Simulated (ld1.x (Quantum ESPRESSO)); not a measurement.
## Configuration tests for californium (Cf) (TM semilocal)

Cf (Z = 98), norm-conserving Troullier–Martins (semilocal form), made with ld1.x (Quantum ESPRESSO) 7.5 (PBE, scalar-relativistic). Core [Xe] 4f14 5d10 6s2, reference 5f9.5 6p6 6d0.5 7s2 7p0. Waves: 7s (bound): rc 3.00 bohr; 6p (bound): rc 2.30 bohr; 6d (bound): rc 2.40 bohr; 5f (bound): rc 1.00 bohr. Local part: the f channel. Core correction: Bessel-smoothed model core inside 0.70 bohr.

Energies are relative to the spin-unpolarised reference configuration 5f9.5 6p6 6d0.5 7s2 7p0; without spin polarisation the order of configurations can differ from experiment. Not all tests gave a result: 1 of 7 tests not solved or not reliable. Left out of the table: 5f10 6p6 6d0 7s0 7p1 (solver errors, printed error -2.2 eV).

Task: Give the all-electron excitation energy and the error of the potential for: 5f10 6p6 6d0 7s2 7p0; 5f10 6p6 6d0 7s1 7p0; 5f10 6p6 6d0 7s0 7p0; 5f9 6p6 6d0 7s2 7p0; 5f9 6p6 6d0 7s0 7p0; 5f8 6p6 6d0 7s0 7p0.

Result:

| valence configuration | charge | ΔE all-electron (eV) | error AE − PS (meV) |
| --- | --- | --- | --- |
| 5f10 6p6 6d0 7s2 7p0 | 0 | -2.079 | -37 |
| 5f10 6p6 6d0 7s1 7p0 | +1 | 4.513 | -77 |
| 5f10 6p6 6d0 7s0 7p0 | +2 | 16.843 | -155 |
| 5f9 6p6 6d0 7s2 7p0 | +1 | 7.902 | +18 |
| 5f9 6p6 6d0 7s0 7p0 | +3 | 42.336 | +88 |
| 5f8 6p6 6d0 7s0 7p0 | +4 | 83.163 | +351 |

Levels in the configuration 5f10 6p6 6d0 7s1 7p0:

| level | all-electron (eV) | pseudo (eV) |
| --- | --- | --- |
| 5f | -10.687 | -10.590 |
| 6p | -30.799 | -30.757 |
| 7s | -9.352 | -9.400 |

These tests converged, but a pseudo level misses the all-electron one widely, so the file describes the atom poorly there or has found another state: 5f9 6p6 6d0 7s0 7p0: empty 7p by 11.8 eV; 5f8 6p6 6d0 7s0 7p0: empty 7p by 17.4 eV.

Run time: the calculation behind this took 2.4 s of wall time on one thread (processor not recorded).
